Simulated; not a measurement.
Ideal-gas functions of `OBC#CO` at 600 K and 1 bar, from a frequency run at PBE0-D4/def2-TZVP.

Molar mass 69.86 g/mol, point group Cs (symmetry number 1), electronic degeneracy 1, moments of inertia 12.719, 248.31, 261.03 u Å². Harmonic wavenumbers (cm⁻¹, unscaled): 128, 149, 264, 367, 496, 499, 674, 746, 895, 1023, 1164, 1225, 1277, 1422, 2335, 2634, 3790, 3865.

Use S(trans) = R[1.5 ln M + 2.5 ln T − 1.1517]; rotational temperatures θ = 24.2544 K / I; S(rot) = R[ln(√π/σ · √(T³/θAθBθC)) + 1.5]; for each mode x = 1.438777 ν̃/T, S = R[x/(eˣ − 1) − ln(1 − e⁻ˣ)] and H = RT x/(eˣ − 1); 1 cm⁻¹ = 0.0119627 kJ/mol; R = 8.31446 J/(mol·K).

Q: By hand: the entropy, in J/(mol·K).

A: Translation 176.4. Rotation: θ = 1.9069, 0.0977, 0.0929 K, giving 113.9. Vibration, mode by mode: 18.17, 16.92, 12.25, 9.64, 7.35, 7.30, 5.17, 4.51, 3.40, 2.67, 2.04, 1.82, 1.65, 1.25, 0.20, 0.11, 0.01, 0.01, in all 94.5. Electronic 0.0. Sum 384.8 J/(mol·K).

Q: By hand: H − E and G − E in kJ/mol, counted from the electronic energy.

A: Zero-point energy ½ × 22953 × 0.0119627 = 137.3; thermal vibration 29.9; translation, rotation and pV give 4 RT = 20.0. H − E = 187.2 kJ/mol, and G − E = 187.2 − 600 × 384.8/1000 = -43.7 kJ/mol.

Vibration gives 25 % of the entropy, 35.1 J/(mol·K) of it from the modes under 150 cm⁻¹: soft modes count most, and the harmonic formula is weakest for them. The sum counts one conformer and one mirror image; others add a mixing term.

Wall times of runs on this molecule (8 atoms): PBE0-D4/def2-TZVP relaxation, 22 s; PBE0-D4/def2-TZVP vibrational analysis, 1.8 min. They ran on 2 threads of Arm Neoverse V1. The hosts were shared, and the program was a development build.
